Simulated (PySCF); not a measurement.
## Polarisability and C₆ of Rn⁺ (radon, charge +1)

[Xe] 4f14 5d10 6s2 6p5, 2P determinant. All numbers are calculated (PySCF 2.14, a scalar-relativistic core potential, in aug-cc-pV5Z-PP with ECP60MDF (8s8p6d4f3g2h, 139 functions)). Coupled (time-dependent) response in atomic units; α is the mean over directions.

```json
{"method": "PBE", "mean α (bohr³)": "22.59", "α xx, yy, zz": "21.18, 23.29, 23.29", "C₆ (like pair)": "229.4", "S(−4)": "80.98"}
```

S(−4) is the Cauchy moment in α(ω) = α(0) + S(−4) ω² + …

Spin-orbit coupling is absent.

α(iu) at PBE:

| u (hartree) | α(iu) (bohr³) |
| --- | --- |
| 0 | 22.59 |
| 0.0500 | 22.39 |
| 0.100 | 21.81 |
| 0.200 | 19.84 |
| 0.300 | 17.36 |
| 0.500 | 12.72 |
| 0.750 | 8.743 |
| 1.00 | 6.329 |
| 1.50 | 3.828 |
| 2.00 | 2.631 |
| 3.00 | 1.515 |
| 5.00 | 0.7062 |

A single London oscillator, α(iu) = α/(1 + u²/ω²), gives C₆ = (3/4) ω α². Matching the computed C₆ needs ω = 4 × 229.4 / (3 × 22.59²) = 0.599 hartree.

For an ion, C₆ is the dispersion term alone; charge-induced terms of lower order in 1/R come first.

The components differ because the open shell of this determinant is not spherical; for a pure term their mean is the scalar polarisability.

Energies and moments cover only the electrons outside the core potential. Spin-orbit coupling, absent here, splits the open shell strongly.
